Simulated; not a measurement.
Spin states of [iodine monochloride]+, started from a rough parent molecule geometry. Each multiplicity (2, 4) was relaxed separately from this start (or a copy with other small noise):

```xyz
2

Cl     1.1395    -0.0083     0.0022
I     -1.1395     0.0083    -0.0022
```

Charge 1. Energies are electronic, without zero-point terms. Only these multiplicities were tried. The multiplicity alone is fixed; the spatial state is the one that the search reached.

Question: Which multiplicity is lowest with B3LYP (VWN5)/def2-TZVP with def2 ECPs (unrestricted), and by how much?

Answer: Doublet < quartet. The doublet lies lowest; the quartet follows 36.1 kcal/mol above it.

| state | ΔE (kcal/mol) | <S²> | point group | bonding | Hessian |
|---|---|---|---|---|---|
| doublet | 0.0 | 0.75 | C∞v | same bonds | minimum |
| quartet | 36.1 | 3.76 | C∞v | same bonds | minimum |

- doublet: Bonds (Å): Cl1–I2 2.255.
- quartet: Bonds (Å): Cl1–I2 2.581.

Spin–orbit coupling is left out, which matters for heavy atoms.
